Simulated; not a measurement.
All-electron atom: Ho3+ in [Xe] 4f10. Calculated with a radial shooting solver on a logarithmic mesh with Libxc functionals: non-relativistic Kohn-Sham, LDA (Slater exchange, Perdew-Wang correlation), spin-unpolarised, spherical densities, point nucleus; relativity is left out, which matters for an element this heavy.

Radial electron density D(r) = 4 pi r^2 rho(r):

| r (bohr) | D(r) (e/bohr) |
|---|---|
| 0.001136 | 2.983 |
| 0.001503 | 4.971 |
| 0.001989 | 8.155 |
| 0.002632 | 13.10 |
| 0.003454 | 20.22 |
| 0.00457 | 30.49 |
| 0.006047 | 43.86 |
| 0.008001 | 59.28 |
| 0.01059 | 73.99 |
| 0.0139 | 83.53 |
| 0.01839 | 85.06 |
| 0.02433 | 79.91 |
| 0.03219 | 77.71 |
| 0.04259 | 89.13 |
| 0.0559 | 108.9 |
| 0.07397 | 116.1 |
| 0.09787 | 100.8 |
| 0.1295 | 92.23 |
| 0.17 | 103.2 |
| 0.2249 | 92.71 |
| 0.2976 | 56.67 |
| 0.3937 | 50.33 |
| 0.5209 | 56.80 |
| 0.6838 | 38.87 |
| 0.9047 | 19.08 |
| 1.197 | 11.98 |
| 1.584 | 7.170 |
| 2.096 | 2.518 |
| 2.751 | 0.4549 |
| 3.64 | 0.03214 |
| 4.816 | 0.0007336 |

D(r) has 4 maxima, at r = 0.0167, 0.0694, 0.183, 0.497 bohr, and minima at 0.0300, 0.123, 0.355 bohr, inside which lie 1.96, 11.42, 29.74 electrons.

Timing: the run behind this needed 0.12 s of wall time on one thread (processor not recorded).
